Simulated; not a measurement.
Species: CH$_{5}$NSi, SMILES `C=[SiH]N` (charge 0, multiplicity 1).

Problem. Give a relaxed geometry from the program with PBE0-D3(BJ)/def2-TZVP.

Solution. This is not unique; one that fits is the end point of this relaxation (other conformers can exist; outside a Z-matrix the atoms follow the SMILES, hydrogens last).
Bond lengths (Å): C1–Si2 1.692, C1–H4 1.084, C1–H5 1.083, Si2–N3 1.692, Si2–H6 1.476, N3–H7 1.005, N3–H8 1.004. Angles (°): Si2–C1–H4 119.0, Si2–C1–H5 124.9, H4–C1–H5 116.2, C1–Si2–N3 127.2, C1–Si2–H6 123.9, N3–Si2–H6 108.9, Si2–N3–H7 124.0, Si2–N3–H8 122.6, H7–N3–H8 113.4.
